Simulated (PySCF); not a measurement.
Relaxation of singlet ThOF₂

All numbers come from B3LYP/[Th Stuttgart RSC 1997 with ECP60, O def2-SVP, F def2-SVP], scalar-relativistic core potentials, density fitting, no spin–orbit coupling, PySCF. A (50,194) grid was used.

A hand-made trigonal planar start, of C2v symmetry, held to at least that symmetry:

```xyz
4
charge 0 multiplicity 1, angstrom
Th   -0.0235   -0.0406    0.0000
O    -1.0235   -1.7727    0.0000
F     2.3665   -0.0406    0.0000
F    -1.2184    2.0292    0.0000
```

Optimiser trace:
| step | E − E(last) (kJ/mol) | largest gradient (Eh/bohr) |
| --- | --- | --- |
| 0 | 98.61 | 0.07109 |
| 1 | 16.19 | 0.02937 |
| 2 | 2.43 | 0.01510 |
| 3 | 0.76 | 0.00159 |
| 4 | 0.53 | 0.00152 |
| 5 | 0.06 | 0.00214 |
| 6 | 0.00 | 0.00059 |
| 7 | 0.00 | 0.00004 |

It ends at C2v with Th–F 2.164 Å (×2), Th–O 1.889 Å; F–Th–F 116.0°, F–Th–O 122.0° (×2) (after a last refinement on a finer grid). The frequency run here used a shortcut that can spoil soft modes, so no verdict on minimum or saddle point is given. Other isomers or separated fragments may lie lower.

Stability towards spin polarisation was not tested. Spin–orbit coupling, left out here, can matter for elements this heavy.

The relaxation took roughly 4 core-minutes on a shared host.
